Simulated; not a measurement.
The numbers below are computed, except where a source is named.
Species: Ac+. Configuration: [Rn] 7s2. Code: a radial shooting solver on a logarithmic mesh with Libxc functionals. Model: scalar-relativistic Kohn-Sham, LB94 model potential, spin-polarised, spherical densities, finite nucleus; Fermi nuclear charge, rms radius 5.6697 fm.

Normalised radial functions P(r) = r R(r), r in bohr:

| r | 6s | 7s | 6d |
|---|---|---|---|
| 0.00275 | 0.1047 | 0.0423 | 0.0001 |
| 0.004408 | 0.1218 | 0.0491 | 0.0003 |
| 0.007067 | 0.1194 | 0.0482 | 0.0011 |
| 0.01133 | 0.0748 | 0.0302 | 0.0037 |
| 0.01831 | -0.0309 | -0.0125 | 0.0120 |
| 0.02936 | -0.1576 | -0.0636 | 0.0336 |
| 0.04706 | -0.1619 | -0.0653 | 0.0784 |
| 0.07606 | 0.0893 | 0.0362 | 0.1312 |
| 0.1219 | 0.2567 | 0.1034 | 0.1000 |
| 0.1955 | -0.1595 | -0.0652 | -0.0880 |
| 0.3134 | -0.2800 | -0.1102 | -0.1822 |
| 0.5065 | 0.4732 | 0.1923 | 0.1192 |
| 0.812 | 0.0600 | -0.0067 | 0.2942 |
| 1.302 | -0.9260 | -0.3263 | -0.1481 |
| 2.104 | -0.6121 | 0.1915 | -0.6265 |
| 3.373 | -0.1003 | 0.6128 | -0.5342 |
| 5.407 | -0.0031 | 0.3313 | -0.1921 |
| 8.669 | 0.0000 | 0.0437 | -0.0216 |

6s: eigenvalue -53.318 eV, 5 radial nodes at r = 0.0163, 0.0665, 0.171, 0.379, 0.832 bohr, <r> = 1.57 bohr, 90 % of the charge inside 2.24 bohr. 7s: eigenvalue -12.850 eV, 6 radial nodes at r = 0.0163, 0.0665, 0.171, 0.376, 0.807, 1.85 bohr, <r> = 3.76 bohr, 90 % of the charge inside 5.39 bohr. 6d (empty): eigenvalue -12.268 eV, 3 radial nodes at r = 0.162, 0.438, 1.16 bohr, <r> = 2.93 bohr, 90 % of the charge inside 4.39 bohr.

Time and hardware: the run behind this took 14 s on one thread (processor not recorded).
